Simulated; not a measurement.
A set of 12 reactions (substitution), with CCSD(T)/CBS values in kJ/mol:

```csv
reaction,ΔE
`CC[Si]C` + `[NH2][GeH3]` → `CC[NH][GeH3]` + `C[SiH]`,63.5
`C[SiH](C)Br` + `[OH][Ge][F]` → `C[O][Ge][F]` + `C[SiH2]Br`,106.0
`CO/C(F)=[CH]/[AlH2]` + H–F → `FC(F)=[CH][AlH2]` + CH₃OH,30.9
`CC(C)C(C)S` + `[OH][In]([Cl])[Cl]` → `CC(C)[O][In]([Cl])[Cl]` + `CCS`,33.3
`C[SiH2]S[SiH](C)Cl` + `O[SiH2]S` → `CO[SiH2]S` + `C[SiH2]S[SiH2]Cl`,121.7
`CCC1=C[SiH2]1` + NH₃ → `NC1=C[SiH2]1` + `CC`,12.4
`B[Se]CC` + `C[SiH](O)F` → `CCO[SiH](C)F` + `B[SeH]`,48.1
`CB(N)[SiH2]C#N` + `OBO` → `N#COBO` + `CB(N)[SiH3]`,152.6
`C=C(C)C` + `[SiH3]S` → `C=C(C)S[SiH3]` + CH₄,1.6
`CCN[SiH2]Cl` + `[CH3][Mg][OH]` → `C[O][Mg][CH3]` + `CN[SiH2]Cl`,68.0
`C=C(F)[SiH2]O` + H₂Se → `C=C(F)[SeH]` + `O[SiH3]`,46.2
`C#CCCC` + H₂Se → `C#C[SeH]` + `CCC`,25.1
```

Program: an electronic-structure code. Geometries: PBE0-D4/def2-TZVP. ΔE: electronic, gas phase. CCSD(T)/CBS is the MP2 limit (def2-TZVPP, def2-QZVPP) plus CCSD(T) − MP2 in def2-TZVPP, frozen cores. This one scheme is used for every species. Functionals use def2-TZVPP. B3LYP here is the variant with VWN-RPA as its local correlation; programs differ in this. Elements past krypton have def2 core potentials. For Br, Ge, In, Mg, Se outer-core shells are correlated without core-valence functions, which leaves a few kJ/mol of doubt a bond. Scalar relativity is left out up to krypton. One conformer a species, not always the lowest.

Q: Give the mean, mean absolute and largest difference (level minus CCSD(T)/CBS, kJ/mol) for: PBE-D4, r2SCAN-D4, PBE0-D4, B3LYP-D4, B2PLYP, r2SCAN, PBE0, B3LYP, MP2/def2-TZVPP, CCSD/def2-TZVPP, CCSD(T)/def2-TZVPP, HF/def2-QZVPP, MP2/def2-QZVPP, HF/CBS(def2). (An estimate is asked.)

A: Computed: 
```
             level   mean  mean absolute  largest
            PBE-D4   -6.5            6.9    -21.7
         r2SCAN-D4   -4.7            5.4    -16.4
           PBE0-D4   -4.3            4.6    -18.1
          B3LYP-D4   -6.9            6.9    -14.5
            B2PLYP   -5.7            6.2    -12.7
            r2SCAN   -5.3            5.9    -17.2
              PBE0   -5.9            6.8    -19.5
             B3LYP   -9.6           10.8    -20.2
    MP2/def2-TZVPP    1.6            4.6      8.0
   CCSD/def2-TZVPP   -2.7            3.9      7.2
CCSD(T)/def2-TZVPP   -2.3            2.7     -4.7
     HF/def2-QZVPP  -10.2           14.9    -22.9
    MP2/def2-QZVPP    2.8            5.4      8.5
      HF/CBS(def2)  -10.3           15.0    -23.0
```

The largest T1 diagnostic in the set is 0.015, for `C[O][Ge][F]` (customary mark 0.02).

CCSD(T)/CBS is a level of theory with its own doubt, and the functionals carry their triple-zeta basis error, so these figures describe this set and don't rank the functionals.

Wall times of runs on species here (2 to 18 atoms): PBE-D4/def2-TZVPP single point (47 runs), 0.2 to 11 s each on 2 to 4 threads, plus one NVIDIA H100 GPU for 4 of the runs; r2SCAN-D4/def2-TZVPP single point (47 runs), 0.5 to 9.5 s each on 2 to 4 threads, plus one NVIDIA H100 GPU for 4 of the runs; MP2/def2-QZVPP single point (36 runs), 3.4 to 52 s each on 2 to 4 threads, plus one NVIDIA H100 GPU for 5 of the runs; PBE0-D4/def2-TZVP vibrational analysis (35 runs), 1.2 s to 3.9 min each on 2 to 4 threads, plus one NVIDIA H100 GPU for 2 of the runs. They ran on various AMD EPYC, Arm Neoverse and Intel Xeon processors (where recorded). Some hosts and some GPUs were shared, so the times are rough. The program was a development build.
